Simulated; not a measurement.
The numbers below are computed, except where a source is named.
Ionisation of Np34+, [Kr] 4d10 4f13, to Np35+, [Kr] 4d10 4f12, under several functionals. Dirac Kohn-Sham, spin-unpolarised, spherical densities, finite nucleus; open shells are shared between the two j in proportion to 2j + 1; a radial shooting solver on a logarithmic mesh with Libxc functionals.

| functional | E(Np34+) (hartree) | Exc (hartree) | IE (eV) | -e(HOMO) (eV) | <r> HOMO (bohr) | IE error (eV) |
|---|---|---|---|---|---|---|
| PW91 | -28295.5720 | -448.1508 | 1432.5 | 1394.0 | 0.3301 | +72.5 |
| exchange-only PBE | -28289.5202 | -442.0620 | 1430.1 | 1391.6 | 0.3302 | +70.1 |
| exchange-only LDA | -28271.1463 | -423.5431 | 1429.6 | 1391.0 | 0.3302 | +69.6 |
| exchange-only B88 | -28291.4594 | -444.0236 | 1430.2 | 1391.7 | 0.3301 | +70.2 |
| BLYP | -28294.8932 | -447.4609 | 1431.8 | 1393.3 | 0.3301 | +71.8 |
| HCTH/407 | -28306.3020 | -459.1992 | 1438.5 | 1399.9 | 0.3291 | +78.5 |
| PBEsol | -28286.4185 | -438.9247 | 1432.2 | 1393.7 | 0.3300 | +72.2 |
| LDA (Slater exchange, Perdew-Wang correlation) | -28278.4903 | -430.9202 | 1432.6 | 1394.0 | 0.3301 | +72.6 |

NIST Atomic Spectra Database: 1360 eV (theoretical). Closest: exchange-only LDA. The Delta-SCF values span 8.96 eV, the total energies 35.16 hartree. The highest occupied level is 4f7/2. Spin polarisation and multiplet splitting are left out, so open shells lie too high by an amount that depends on their filling. Sharing an open shell by 2j + 1 raises it above the true ground level by a part of the spin-orbit splitting, which enters the differences from NIST.

Beside tabulated values, note that spin-unpolarised runs miss the spin-polarisation part of the exchange energy of open shells.

Run times: 16 timed runs behind this took 0.08 to 0.09 s of wall time each (median 0.08 s), on one thread of Intel Xeon 6975P-C. The hosts were shared with other jobs.
